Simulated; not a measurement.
Values are calculated unless marked as measured or tabulated.
Q: Ionisation of the lawrencium ion Lr+, [Rn] 5f14 7s2, to Lr2+, [Rn] 5f14 7s1, under several functionals. Dirac Kohn-Sham, spin-unpolarised, spherical densities, point nucleus; a radial shooting solver on a logarithmic mesh with Libxc functionals. Known Delta-SCF values: Wu-Cohen GGA 14.836 eV. What does LDA (Slater exchange, VWN5 correlation) give, and what is its highest occupied eigenvalue?

A: 15.163 eV by Delta-SCF; the 7s1/2 eigenvalue is -11.768 eV. NIST: 14.54 eV (theoretical).

Beside tabulated values, note that spin-unpolarised runs miss the spin-polarisation part of the exchange energy of open shells.

Time and hardware: 20 timed runs behind this needed 0.28 to 0.32 s of wall time each (median 0.3 s), on one thread (processor not recorded).
